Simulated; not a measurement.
`[ZnH][SiH]1[SiH2][Te]1`. The species carries charge 0 and has multiplicity 1. Te takes the def2 core potential.

```xyz
8

Zn   -2.438   -0.050   -0.257
Si   -0.176   -0.073   -0.889
Si    1.438    0.405    0.654
Te    0.921   -2.009    0.371
H    -3.901   -0.096    0.247
H     0.291   -0.005   -2.302
H     2.788    0.828    0.212
H     1.078    1.000    1.964
```

List the harmonic frequencies (cm⁻¹, unscaled) at PBE0-D4/def2-TZVP. (An estimate is asked.)

The program gave: 36, 79, 270, 296, 334, 405, 420, 461, 507, 528, 558, 633, 674, 926, 1881, 2193, 2227, 2246.

Is this a minimum?

Yes, all 18 modes are real.

Give the ideal-gas thermochemistry at 298.15 K and 1 bar (rigid rotor, harmonic oscillator; point group C1, symmetry number 1).

Zero-point energy 87.8 kJ/mol; H(298) − E = 110.0 kJ/mol; entropy 383.2 J/(mol·K), of which translation 177.9, rotation 126.4, vibration 79.0; G(298) − E = -4.3 kJ/mol. Modes under 100 cm⁻¹ are hindered rotations or soft bends, so the harmonic entropy is rough.

And at 400, 500, 600, 800 and 1000 K?


```
T (K)  H − E (kJ/mol)  S (J/mol/K)  G − E (kJ/mol)
  400           122.2        418.5           -45.2
  500           135.4        447.9           -88.5
  600           149.3        473.3          -134.6
  800           179.1        516.0          -233.7
 1000           210.6        551.1          -340.5
```

Rotational constants (cm⁻¹)?

0.08265, 0.02236, 0.01907.

Wall-clock times of runs on this molecule (8 atoms): PBE0-D4/def2-TZVP relaxation, 25 s; PBE0-D4/def2-TZVP vibrational analysis, 2 min. They ran on 4 threads of AMD EPYC 9R14. The hosts were shared with other jobs. The program was a development build.
